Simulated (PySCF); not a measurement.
**How methods differ on the ionisation energy of Lr⁷⁰⁺**

Lr⁷⁰⁺ [Ar] 3d10 4s2 4p3 [4p1/2^2 4p3/2^1, M_J = 3/2] → Lr⁷¹⁺ [Ar] 3d10 4s2 4p2 [4p1/2^2, M_J = 0], as a difference of total energies. Calculation: PySCF 2.14, in an uncontracted even-tempered set (15 s from 14 bohr⁻², ratio 2.8; 14 p from 19 bohr⁻², ratio 2.8; 8 d from 33 bohr⁻², ratio 2.8; 4 f from 77 bohr⁻², ratio 3); the two-component X2C-1e Hamiltonian. Correlated levels: [Ne] frozen; the 66 highest virtual spinors dropped. "Screened" scales the spin-orbit matrix elements by Boettger's factors to mimic the two-electron term; Breit and QED terms are absent.

```tsv
method	ionisation energy (eV)
GHF (spin-free)	5403.5
GMP2 (spin-free)	5404.4
GHF (screened spin-orbit)	5242.0
GMP2 (screened spin-orbit)	5242.9
```

Breit and QED terms and the two-electron picture change are absent.

The spin-free rows relax to the high-spin LS determinant and lack the spin-orbit shift.

The labels give the starting determinants; with spin-orbit coupling the two ends relaxed to ⟨J²⟩ = 3.75, ⟨L²⟩ = 2.85, ⟨S²⟩ = 1.66 and ⟨J²⟩ = 0.00, ⟨L²⟩ = 1.51, ⟨S²⟩ = 1.51.

For comparison: 5250 ± 60 eV (theoretical estimate listed by NIST; NIST Atomic Spectra Database, ionization energies).
